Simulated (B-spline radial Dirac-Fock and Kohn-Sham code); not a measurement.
# Form factor and incoherent scattering function of Cm¹⁴⁺

System: the Cm¹⁴⁺ ion, configuration [Xe] 4f14 5d10 5f1 6s2 6p1.

Calculated with a B-spline atomic structure program, using Dirac-Fock orbitals of the configuration average with a finite nucleus. f₀ is the Fourier transform of the spherical electron density, S the Waller-Hartree incoherent function, and s = sin θ/λ.

| s (Å⁻¹) | f₀ | S |
| --- | --- | --- |
| 0 | 82.000 | 0.000 |
| 0.05 | 81.616 | 0.372 |
| 0.1 | 80.493 | 1.424 |
| 0.15 | 78.706 | 2.995 |
| 0.2 | 76.373 | 4.879 |
| 0.25 | 73.631 | 6.886 |
| 0.3 | 70.622 | 8.890 |
| 0.35 | 67.479 | 10.827 |
| 0.4 | 64.314 | 12.687 |
| 0.45 | 61.213 | 14.483 |
| 0.5 | 58.234 | 16.233 |
| 0.6 | 52.775 | 19.630 |
| 0.7 | 48.035 | 22.877 |
| 0.8 | 43.960 | 25.951 |
| 0.9 | 40.447 | 28.854 |
| 1 | 37.385 | 31.578 |
| 1.1 | 34.678 | 34.098 |
| 1.2 | 32.247 | 36.391 |
| 1.4 | 27.999 | 40.318 |
| 1.6 | 24.398 | 43.593 |
| 1.8 | 21.390 | 46.484 |
| 2 | 18.966 | 49.130 |
| 2.5 | 15.060 | 54.974 |
| 3 | 12.892 | 59.770 |
| 3.5 | 11.187 | 63.446 |
| 4 | 9.570 | 66.198 |
| 5 | 6.954 | 70.056 |
| 6 | 5.479 | 72.727 |

f₀ starts at the number of electrons, 82, and has fallen to half at s ≈ 0.88 Å⁻¹. The sum of ⟨r²⟩ over the electrons is 20.95 bohr².
